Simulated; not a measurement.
Reactions of C2H7ClGeSe (`[CH3][Ge]([CH3])([Cl])[SeH]`).

Computed with an electronic-structure code on PBE0-D4/def2-TZVP structures; ΔE is electronic, products minus reactants. CCSD(T)/CBS is the MP2 limit (def2-TZVPP, def2-QZVPP) plus CCSD(T) − MP2 in def2-TZVPP, frozen cores. This one scheme is used for every species. def2 core potentials past Kr. For Cd, Ge, Hf, Se outer-core shells are correlated without core-valence functions, which leaves a few kJ/mol of doubt a bond. Scalar relativity is left out up to krypton. Each species was taken in one conformer, which may not be the lowest.

Order these by ΔE at CCSD(T)/CBS, lowest first. (Best estimate.)
A. `[CH3][Ge]([CH3])([Cl])[SeH]` + `C=CCN` → `C=CC(N)[SeH]` + `[CH3][GeH]([CH3])[Cl]`
B. `[CH3][Ge]([CH3])([Cl])[SeH]` + `FC[SiH2]S` → `S[SiH2]C[SeH]` + `[CH3][Ge]([CH3])([F])[Cl]`
C. `[CH3][Ge]([CH3])([Cl])[SeH]` + `[OH][Cd][Cl]` → `C[O][Cd][Cl]` + `[CH3][GeH]([Cl])[SeH]`
D. `[CH3][Ge]([CH3])([Cl])[SeH]` + `[SiH3][SeH]` → `[SeH][SiH2][SeH]` + `[CH3][GeH]([CH3])[Cl]`
E. `[CH3][Ge]([CH3])([Cl])[SeH]` + `[F][Hf]([SeH])([SeH])[SeH]` → `[SeH][Hf]([SeH])([SeH])[SeH]` + `[CH3][Ge]([CH3])([F])[Cl]`
F. `[CH3][Ge]([CH3])([Cl])[SeH]` + `BC(C)C` → `BC(C)(C)C` + `[CH3][GeH]([Cl])[SeH]`
G. `[CH3][Ge]([CH3])([Cl])[SeH]` + CH₄ → `[CH3][GeH]([CH3])[Cl]` + `C[SeH]`

B (-75.1 kJ/mol), D (+2.0 kJ/mol), F (+40.7 kJ/mol), E (+58.5 kJ/mol), A (+97.0 kJ/mol), C (+113.2 kJ/mol), G (+125.4 kJ/mol).

Largest T1 diagnostic: 0.016, for `C[O][Cd][Cl]`.

Wall-clock times of runs on species here (4 to 16 atoms): PBE0-D4/def2-TZVPP single point (18 runs), 0.25 to 19 s each on 2 to 4 threads, plus one NVIDIA H100 GPU for 2 of the runs; PBE0-D4/def2-TZVP vibrational analysis (14 runs), 1.7 s to 5.3 min each on 2 to 4 threads, plus one NVIDIA H100 GPU for 2 of the runs. They ran on various AMD EPYC and Arm Neoverse processors (where recorded). Some hosts and some GPUs were shared, so the times are rough. The program was a development build.
